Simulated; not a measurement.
Results of a calculation; reference values are marked as such.
Fm72+, configuration [Ar] 3d10 (the NIST ground configuration).

Code: a radial shooting solver on a logarithmic mesh with Libxc functionals. Model: scalar-relativistic Kohn-Sham, PBE, spin-polarised, spherical densities, finite nucleus; Fermi nuclear charge, rms radius 5.89 fm (estimated from 0.836 A^(1/3) + 0.57 fm).

Energy parts (hartree):
total: -29684.1646
kinetic: 37199.7711
electron-nucleus: -70580.8517
Hartree: 4051.7363
exchange-correlation: -354.8204

Orbitals (lengths in bohr, moments of r in powers of bohr; <r^-3> diverges for s and p1/2; r(max) is where P^2 peaks):
orbital  occ.  eigenvalue (hartree)    r(max)      <r^2>  <1/r>  <r^-3>
1s          2             -5424.501  0.006919  0.0002049  143.8       -
2s          2             -1193.748   0.04220   0.003011  34.04       -
2p          6             -995.4001   0.03700   0.002823  26.99   68790
3s          2             -433.5824    0.1191    0.01866  12.69       -
3p          6             -378.6070    0.1234    0.02040  10.76   18190
3d         10             -339.1724    0.1007    0.01681  9.870    1875

The highest occupied level is 3d at -9229.4 eV. Summed over all electrons, <r^2> = 0.3512 bohr^2, which gives a Langevin (diamagnetic) susceptibility term of -0.278 x 10^-6 cm^3/mol. The electron density at the nucleus is 1.355e+07 e/bohr^3 (large components only). The density falls to 0.001 e/bohr^3 at r = 0.47 bohr.

The run behind this took 0.15 s of wall time on one thread (processor not recorded).
